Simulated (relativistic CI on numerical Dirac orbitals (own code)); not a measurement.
## Level scheme of Ts⁵⁶⁺

These numbers are calculated, not measured: Dirac-Coulomb-Breit CI, separate exchange-only KLI orbitals for each configuration, a model potential for QED, unscaled Slater integrals (own radial code, finite nucleus).

Configuration list (outside the closed core [Kr]): 4d¹⁰4f¹⁴5s, 4d¹⁰4f¹⁴5p, 4d¹⁰4f¹³5s², 4d¹⁰4f¹⁴5d, 4d¹⁰4f¹⁴5f, 4d¹⁰4f¹⁴5g, 4d¹⁰4f¹²5s5p², 4d¹⁰4f¹³5s5p, 4d¹⁰4f¹³5p², 4d¹⁰4f¹²5s²5p, 4d⁹4f¹⁴5s², 4d¹⁰4f¹²5s5d², 4d¹⁰4f¹⁴6s, 4d¹⁰4f¹³5p5d, 4d¹⁰4f¹³5s5d, 4d¹⁰4f¹²5s²5d. Levels of other configurations are missing.

The lowest level is 4d¹⁰4f¹⁴5s ²S1/2, with 100 % of that term; Hund's rules for 4d¹⁰4f¹⁴5s give ²S with J = 1/2, in agreement.

```tsv
No.	Configuration	Term	J	E (eV)	%	Next component (%)
1	4d¹⁰4f¹⁴5s	²S	1/2	0.00	100	
2	4d¹⁰4f¹⁴5p	²P°	1/2	124.90	100	
3	4d¹⁰4f¹³5s²	²F°	7/2	438.34	100	
4	4d¹⁰4f¹³5s²	²F°	5/2	486.52	100	
5	4d¹⁰4f¹⁴5p	²P°	3/2	504.06	100	
6	4d¹⁰4f¹³5s5p	⁴D	7/2	549.34	31	27 ⁴F
7	4d¹⁰4f¹³5s5p	²G	9/2	558.17	42	32 ⁴G
8	4d¹⁰4f¹³5s5p	²G	7/2	558.46	33	29 ²F
9	4d¹⁰4f¹³5s5p	²D	5/2	558.73	40	27 ²F
10	4d¹⁰4f¹³5s5p	⁴G	5/2	597.81	56	16 ²F
11	4d¹⁰4f¹³5s5p	²G	7/2	606.62	43	31 ⁴G
12	4d¹⁰4f¹³5s5p	²F	5/2	607.40	29	29 ²D
13	4d¹⁰4f¹³5s5p	⁴F	3/2	607.78	46	42 ²D
14	4f¹³5p²(1S)	²F°	7/2	689.36	38	17 ⁴F°
15	4d¹⁰4f¹⁴5d	²D	3/2	691.59	100	
16	4f¹³5p²(1S)	²F°	5/2	738.38	42	29 ⁴G°
17	4d¹⁰4f¹⁴5d	²D	5/2	753.30	100	
18	4d¹⁰4f¹³5s5p	⁴G	11/2	931.62	100	
19	4d¹⁰4f¹³5s5p	²D	3/2	934.07	74	22 ⁴D
20	4d¹⁰4f¹³5s5p	⁴D	5/2	934.78	38	30 ²D
21	4d¹⁰4f¹³5s5p	²F	7/2	935.94	35	30 ⁴D
22	4d¹⁰4f¹³5s5p	⁴F	9/2	936.12	54	28 ²G
23	4d¹⁰4f¹³5s5p	²D	5/2	945.25	64	20 ²F
24	4d¹⁰4f¹³5s5p	²G	9/2	948.06	71	16 ⁴F
25	4d¹⁰4f¹³5s5p	²F	7/2	950.99	66	17 ²G
26	4d¹⁰4f¹³5s5p	⁴D	1/2	978.08	100	
27	4d¹⁰4f¹⁴5f	²F°	5/2	979.40	100	
28	4d¹⁰4f¹³5s5p	⁴D	3/2	980.58	64	23 ⁴F
29	4d¹⁰4f¹³5s5p	²G	9/2	982.04	59	37 ⁴G
30	4d¹⁰4f¹³5s5p	⁴F	5/2	983.66	48	23 ⁴D
31	4d¹⁰4f¹³5s5p	⁴F	7/2	984.34	32	30 ⁴G
32	4d¹⁰4f¹³5s5p	²D	3/2	994.43	70	28 ⁴F
33	4d¹⁰4f¹³5s5p	²G	7/2	996.66	68	17 ²F
34	4d¹⁰4f¹⁴5f	²F°	7/2	997.23	100	
35	4d¹⁰4f¹³5s5p	²F	5/2	998.51	66	14 ⁴G
36	4f¹²(3H)5p	⁴G°	11/2	1000.54	55	23 ²H°
37	4f¹²(3H)5p	²I°	13/2	1001.69	43	26 ⁴I°
38	4f¹²(1G)5p	²F°	7/2	1003.11	32	32 ⁴D°
39	4f¹²(3F)5p	²G°	9/2	1003.91	36	27 ²H°
40	4f¹²(1D)5p	²D°	3/2	1012.53	35	30 ²P°
41	4f¹²(1D)5p	²F°	5/2	1012.97	45	26 ²D°
42	4d⁹4f¹⁴5s²	²D	5/2	1019.22	94	4 4d¹⁰4f¹³5s5p ²D
43	4f¹²(1S)5p	²P°	1/2	1028.07	58	30 ⁴D°
44	4f¹²(3H)5p	⁴I°	11/2	1048.18	52	20 ²I°
45	4f¹²(3H)5p	⁴H°	9/2	1048.78	32	31 ⁴G°
46	4f¹²(3F)5p	⁴G°	7/2	1051.04	31	26 ²G°
47	4f¹²(1G)5p	²H°	9/2	1052.02	35	27 ²G°
48	4f¹²(3F)5p	⁴F°	5/2	1052.46	39	27 ⁴D°
49	4f¹²(3F)5p	²F°	7/2	1053.73	33	27 ⁴G°
50	4f¹²(3P)5p	⁴P°	3/2	1060.04	25	22 ²D°
51	4f¹²(1I)5p	²K°	13/2	1061.05	66	29 ²I°
52	4f¹²(3P)5p	²D°	5/2	1061.18	28	24 ⁴D°
53	4f¹²(1I)5p	²H°	11/2	1062.46	58	34 ²I°
54	4f¹³5p²(3P)	⁴F°	9/2	1062.94	54	31 ⁴G°
55	4f¹³5p²(3P)	²F°	5/2	1064.62	49	27 ⁴F°
56	4f¹²(3P)5p	⁴P°	1/2	1064.78	51	28 ⁴D°
57	4f¹³5p²(1D)	²H°	11/2	1065.16	64	32 ⁴G°
58	4f¹³5p²(1D)	²P°	3/2	1065.25	57	30 ²D°
59	4f¹³5p²(3P)	²G°	7/2	1066.80	42	23 ⁴D°
60	4f¹³5p²(1D)	²D°	5/2	1066.81	68	19 ⁴D°
61	4f¹²(3P)5p	⁴D°	3/2	1067.16	45	30 ²P°
62	4f¹³5p²(1D)	²F°	7/2	1068.55	57	31 ⁴D°
63	4f¹³5p²(1D)	²G°	9/2	1069.66	71	19 ⁴G°
64	4f¹²(3H)5p	⁴I°	9/2	1097.40	51	35 ²H°
65	4f¹²(3H)5p	²G°	7/2	1100.88	42	29 ⁴H°
66	4f¹²(1D)5p	²F°	5/2	1105.92	44	33 ⁴G°
67	4f¹²(1D)5p	²D°	3/2	1107.81	41	22 ²P°
68	4f¹³5p²(3P)	⁴F°	3/2	1109.58	75	20 ²D°
69	4f¹³5p²(1D)	²P°	1/2	1113.03	66	32 ⁴D°
70	4f¹³5p²(1D)	²H°	9/2	1113.53	61	22 ²G°
```

Energies count from the lowest computed level; ° marks odd parity. Percentages are summed over parent terms; the parents shown are those of the largest component, closed shells are left out there.

The mean weight of the leading LS term, summed over parents, in these 70 levels is 58 %, and that of the leading jj configuration (from the same eigenvectors) 99 %, so jj coupling describes them better and the LS labels are nominal.

At this charge energies of transitions that change n are usually good to better than 1 %, and those within a shell (Δn = 0) to a few per cent.

LS names give the leading component of a level, which can be under half, so a name can repeat, a term be missing and a line seem to break the LS rules.

The calculation behind this took 1.3 s of wall time on one thread (processor not recorded).
